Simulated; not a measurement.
Abstraction of F: Mg(CH3)F + C2H3Sn → CH3Mg + C2H3FSn

Species: Mg(CH3)F, singlet; C2H3Sn `C#[C][SnH2]`, doublet; CH3Mg `[CH3][Mg]`, doublet; C2H3FSn `C#[C][SnH2][F]`, singlet. A radical takes F: the energy is the difference in strength between the Mg–F bond broken and the Sn–F bond made.

Shapes, held fixed at every level: PBE0-D4/def2-TZVP. Programs: an electronic-structure code. The zero-point and thermal change to 298 K, harmonic and unscaled (PBE0-D4/def2-TZVP), is +1.3 kJ/mol.

```json
{"level": "HF/def2-SVP", "kind": "Hartree–Fock", "ΔH(298 K) (kJ/mol)": "+110.0", "less CCSD(T)/def2-TZVPP": "+9.6"}
{"level": "r2SCAN-D4/def2-TZVPP", "kind": "meta-GGA", "ΔH(298 K) (kJ/mol)": "+101.3", "less CCSD(T)/def2-TZVPP": "+0.9"}
{"level": "B3LYP-D4/def2-TZVPP", "kind": "global hybrid", "ΔH(298 K) (kJ/mol)": "+101.8", "less CCSD(T)/def2-TZVPP": "+1.4"}
{"level": "PBE0-D4/def2-TZVPP", "kind": "global hybrid", "ΔH(298 K) (kJ/mol)": "+94.9", "less CCSD(T)/def2-TZVPP": "-5.5"}
{"level": "B2PLYP/def2-TZVPP", "kind": "double hybrid", "ΔH(298 K) (kJ/mol)": "+104.9", "less CCSD(T)/def2-TZVPP": "+4.5"}
{"level": "CCSD(T)/def2-SVP", "kind": "coupled cluster or CI", "ΔH(298 K) (kJ/mol)": "+120.3", "less CCSD(T)/def2-TZVPP": "+19.9"}
{"level": "CCSD/def2-TZVPP", "kind": "coupled cluster or CI", "ΔH(298 K) (kJ/mol)": "+102.6", "less CCSD(T)/def2-TZVPP": "+2.2"}
{"level": "CCSD(T)/def2-TZVPP", "kind": "coupled cluster or CI", "ΔH(298 K) (kJ/mol)": "+100.4", "less CCSD(T)/def2-TZVPP": "0.0"}
```

The highest level, CCSD(T)/def2-TZVPP, gives ΔH(298 K) = +100.4 kJ/mol; the levels span +94.9 to +120.3. The column of differences is taken from that level and isn't an error. No measured value is set beside it here. Spin contamination: C2H3Sn (⟨S²⟩ up to 0.79). Open shells run unrestricted. For atoms past krypton def2 sets carry core potentials with scalar relativity. Outer-core shells of Mg, Sn are correlated, in sets that cover them unevenly.

Cost: 28 timed runs behind this (inputs of 5 to 7 atoms) needed 0.5 s to 3.2 min of wall time each (median 5.4 s), on 2 to 4 threads of Arm Neoverse V1 (where recorded). Among them: PBE0-D4/def2-TZVPP single point (4 runs), 0.75 to 4.6 s each; CCSD(T)/def2-SVP single point (4 runs), 0.5 to 8.5 s each; r2SCAN-D4/def2-TZVPP single point (4 runs), 1.5 to 9 s each; CCSD(T)/def2-TZVPP single point (4 runs), 4.2 s to 2.9 min each. Each time covers all that its run computed. Some hosts were shared, and the program was a development build.
